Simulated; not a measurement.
Input file:

```yaml
crystal:
  periodic: [false, false, false]
  atoms:
    - { symbol: Sn, position_ang: [-0.017187, 0.059938, 0.375942] }
    - { symbol: H, position_ang: [0.057909, 0.027187, 2.104348] }
    - { symbol: O, position_ang: [1.843596, -0.14685, -0.332708] }
    - { symbol: H, position_ang: [2.405437, -0.695282, 0.231342] }
    - { symbol: C, position_ang: [-0.844291, 1.761569, -0.630666] }
    - { symbol: H, position_ang: [-1.839991, 1.494296, -1.009039] }
    - { symbol: H, position_ang: [-0.918481, 2.622049, 0.04887] }
    - { symbol: H, position_ang: [-0.178982, 2.007664, -1.470239] }
    - { symbol: O, position_ang: [-1.117074, -1.480219, -0.270035] }
    - { symbol: H, position_ang: [-0.726438, -2.34155, -0.069815] }
basis:
  gaussian: { orbitals: def2-SVP }
hamiltonian:
  xc: b3lyp
neb:
  order_check: false
  images: 9
  f_tol: 0.03
  max_iterations: 60
  final_atoms:
    - { symbol: Sn, position_ang: [-1.11332944, 0.08874464, 0.7814558] }
    - { symbol: H, position_ang: [1.71872887, -0.37898792, 1.61998064] }
    - { symbol: O, position_ang: [1.3348931, 0.09254795, 0.86592146] }
    - { symbol: H, position_ang: [1.14472627, -0.60858799, 0.17739649] }
    - { symbol: C, position_ang: [-0.93779334, 1.70988899, -0.71302989] }
    - { symbol: H, position_ang: [-1.93371701, 1.97019578, -1.10956342] }
    - { symbol: H, position_ang: [-0.4970303, 2.61505456, -0.26393484] }
    - { symbol: H, position_ang: [-0.30103644, 1.36233655, -1.54126925] }
    - { symbol: O, position_ang: [-0.28080483, -1.314157, -0.547081] }
    - { symbol: H, position_ang: [-0.47013888, -2.22823354, -0.29187598] }
  initial_path:
    images:
      - { positions_ang: [[-0.017187, 0.059938, 0.375942], [0.057909, 0.027187, 2.104348], [1.843596, -0.14685, -0.332708], [2.405437, -0.695282, 0.231342], [-0.844291, 1.761569, -0.630666], [-1.839991, 1.494296, -1.009039], [-0.918481, 2.622049, 0.04887], [-0.178982, 2.007664, -1.470239], [-1.117074, -1.480219, -0.270035], [-0.726438, -2.34155, -0.069815]] }
      - { positions_ang: [[-0.01356228, 0.04790303, 0.30035038], [0.2608953, 0.01960444, 2.00643869], [1.8868697, -0.1162771, -0.13600518], [2.40111533, -0.74477473, 0.29058656], [-0.87834983, 1.76033153, -0.64670391], [-1.88453778, 1.49499547, -1.0012575], [-0.93687432, 2.60396508, 0.05563673], [-0.24242508, 2.03514094, -1.49851849], [-1.07451962, -1.50383022, -0.35255065], [-0.85411342, -2.28825644, -0.03997662]] }
      - { positions_ang: [[-0.00993755, 0.03586806, 0.22475876], [0.46388159, 0.01202188, 1.90852937], [1.93014339, -0.08570419, 0.06069764], [2.39679366, -0.79426745, 0.34983111], [-0.91240865, 1.75909406, -0.66274183], [-1.92908457, 1.49569494, -0.993476], [-0.95526765, 2.58588117, 0.06240347], [-0.30586815, 2.06261787, -1.52679798], [-1.03196523, -1.52744145, -0.4350663], [-0.98178885, -2.23496289, -0.01013824]] }
      - { positions_ang: [[-0.00631283, 0.02383309, 0.14916714], [0.66686789, 0.00443932, 1.81062006], [1.97341709, -0.05513129, 0.25740046], [2.392472, -0.84376018, 0.40907567], [-0.94646748, 1.75785659, -0.67877974], [-1.97363135, 1.49639441, -0.9856945], [-0.97366097, 2.56779725, 0.0691702], [-0.36931123, 2.09009481, -1.55507747], [-0.98941085, -1.55105267, -0.51758196], [-1.10946427, -2.18166933, 0.01970014]] }
      - { positions_ang: [[-0.00268811, 0.01179812, 0.07357552], [0.86985418, -0.00314324, 1.71271075], [2.01669079, -0.02455838, 0.45410328], [2.38815033, -0.89325291, 0.46832022], [-0.9805263, 1.75661912, -0.69481766], [-2.01817813, 1.49709389, -0.97791299], [-0.9920543, 2.54971333, 0.07593693], [-0.4327543, 2.11757175, -1.58335696], [-0.94685646, -1.57466389, -0.60009761], [-1.23713969, -2.12837578, 0.04953852]] }
      - { positions_ang: [[0.00093661, -0.00023685, -0.0020161], [1.07284048, -0.0107258, 1.61480143], [2.05996449, 0.00601452, 0.6508061], [2.38382866, -0.94274564, 0.52756478], [-1.01458513, 1.75538165, -0.71085557], [-2.06272492, 1.49779336, -0.97013149], [-1.01044762, 2.53162942, 0.08270367], [-0.49619738, 2.14504868, -1.61163645], [-0.90430208, -1.59827512, -0.68261326], [-1.36481511, -2.07508222, 0.0793769]] }
      - { positions_ang: [[-0.2219166, 0.01755945, 0.15467828], [1.20201815, -0.08437822, 1.61583727], [1.91495021, 0.02332121, 0.69382917], [2.13600818, -0.87591411, 0.45753112], [-0.99922677, 1.74628312, -0.71129044], [-2.03692334, 1.59227384, -0.99801788], [-0.90776415, 2.54831445, 0.01337596], [-0.45716519, 1.98850625, -1.59756301], [-0.77960263, -1.54145149, -0.65550681], [-1.18587987, -2.10571249, 0.00512632]] }
      - { positions_ang: [[-0.44476981, 0.03535575, 0.31137266], [1.33119583, -0.15803065, 1.61687312], [1.76993593, 0.04062789, 0.73685224], [1.8881877, -0.80908258, 0.38749746], [-0.98386841, 1.73718459, -0.7117253], [-2.01112176, 1.68675433, -1.02590426], [-0.80508069, 2.56499947, -0.05595174], [-0.418133, 1.83196383, -1.58348957], [-0.65490318, -1.48462787, -0.62840035], [-1.00694462, -2.13634275, -0.06912425]] }
      - { positions_ang: [[-0.66762302, 0.05315204, 0.46806704], [1.46037351, -0.23168307, 1.61790896], [1.62492166, 0.05793458, 0.77987532], [1.64036723, -0.74225105, 0.31746381], [-0.96851005, 1.72808606, -0.71216017], [-1.98532018, 1.78123481, -1.05379065], [-0.70239723, 2.5816845, -0.12527944], [-0.37910082, 1.6754214, -1.56941613], [-0.53020373, -1.42780425, -0.6012939], [-0.82800937, -2.16697302, -0.14337483]] }
      - { positions_ang: [[-0.89047623, 0.07094834, 0.62476142], [1.58955119, -0.3053355, 1.6189448], [1.47990738, 0.07524126, 0.82289839], [1.39254675, -0.67541952, 0.24743015], [-0.95315169, 1.71898753, -0.71259503], [-1.95951859, 1.8757153, -1.08167703], [-0.59971376, 2.59836953, -0.19460714], [-0.34006863, 1.51887897, -1.55534269], [-0.40550428, -1.37098063, -0.57418745], [-0.64907413, -2.19760328, -0.2176254]] }
      - { positions_ang: [[-1.11332944, 0.08874464, 0.7814558], [1.71872887, -0.37898792, 1.61998064], [1.3348931, 0.09254795, 0.86592146], [1.14472627, -0.60858799, 0.17739649], [-0.93779334, 1.70988899, -0.71302989], [-1.93371701, 1.97019578, -1.10956342], [-0.4970303, 2.61505456, -0.26393484], [-0.30103644, 1.36233655, -1.54126925], [-0.28080483, -1.314157, -0.547081], [-0.47013888, -2.22823354, -0.29187598]] }
```

Launched with:

```bash
$ dft run input.yaml --threads 2 --pin off --max-ram 3072MiB --backend cpu --events-out ev --progress --plain --runs-dir out
```

Hardware: 2 threads of Arm Neoverse V1 (shared host).

Question: Roughly how long does this run take, and how much memory?

Answer: 9.8 min, with a peak of 0.22 GiB, for 24 band iterations.
